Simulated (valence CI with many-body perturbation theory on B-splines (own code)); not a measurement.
## Kr³⁰⁺: what the settings do

Computed by configuration interaction combined with many-body perturbation theory (CI+MBPT): four valence electrons over a frozen Dirac-Fock core [He], radial functions for each j: 6 s, 6 p, 5 d, 3 f, 1 g, with the one-electron correlation potential Σ1, the two-electron term Σ2, the three-electron term Σ3, Breit, model QED; selected CI, second order for the rest, scaled by the run's own slope (own B-spline code, finite nucleus).

No measured spectrum was set against this ion. As an estimate, large intervals hold to a few tenths of a per cent, small ones and those within an open d or f shell to about a per cent.

The reference run has the lowest level (2s^2 2p1/2^2) J=0 and an ionisation energy of 3590.33 eV. Its largest variational space holds 11508 state functions.

Levels are named by their leading jj configuration (3d3/2^4 stands for four electrons in 3d with j = 3/2), which in mixed levels can hold well under half, so a name can repeat and another be missing. Letters in brackets count levels of one name in rising energy.

Changed runs:
A. natural orbitals for correlation on → off; scale of Σ1 1 → 0; scale of Σ2 1 → 0; three-electron term on → off
B. QED terms on → off
C. logarithmic knot step 0.27 → 0.4
D. box radius (bohr) 1.8828 → 0.64 (bad on purpose)

Excitation energies of the reference run in cm⁻¹, and shifts in cm⁻¹:

| Level | Reference | A | B | C | D |
| --- | --- | --- | --- | --- | --- |
| (2s^2 2p1/2 2p3/2) J=1 | 396603 | -714 | -1084 | +0.9 | +75 |
| (2s^2 2p1/2 2p3/2) J=2 | 478615 | +407 | -1110 | +1.0 | +88 |
| (2s^2 2p3/2^2) J=2 | 934676 | -21 | -2006 | +2.1 | +172 |
| (2s^2 2p3/2^2) J=0 | 1127320 | +322 | -1755 | +2.5 | +219 |
| (2s 2p1/2^2 2p3/2) J=2 | 1174720 | -1502 | +10028 | +10 | -320 |
| (2s 2p1/2^2 2p3/2) J=1 | 1530790 | +5523 | +10262 | +11 | -210 |
| (2s 2p1/2 2p3/2^2) J=2 [a] | 1653520 | +2562 | +9554 | +11 | -204 |
| (2s 2p1/2 2p3/2^2) J=3 | 1784220 | +3480 | +9351 | +11 | -197 |
| (2s 2p1/2 2p3/2^2) J=0 | 1954470 | +4283 | +9356 | +11 | -100 |
| (2s 2p1/2 2p3/2^2) J=1 [a] | 2000040 | +5269 | +9310 | +12 | -104 |
| (2s 2p1/2 2p3/2^2) J=2 [b] | 2064250 | +6620 | +9289 | +12 | -105 |
| (2s 2p1/2 2p3/2^2) J=1 [b] | 2151740 | +9486 | +9623 | +12 | -56 |
| Ionisation energy (eV) | 3590.33 | -0.78 | -0.11 | +0.00026 | -0.12 |

Time and hardware: 5 timed runs behind this needed 9.4 to 11 s of wall time each (median 10 s), on one thread of Arm Neoverse V2. The hosts were shared, so the times are rough.
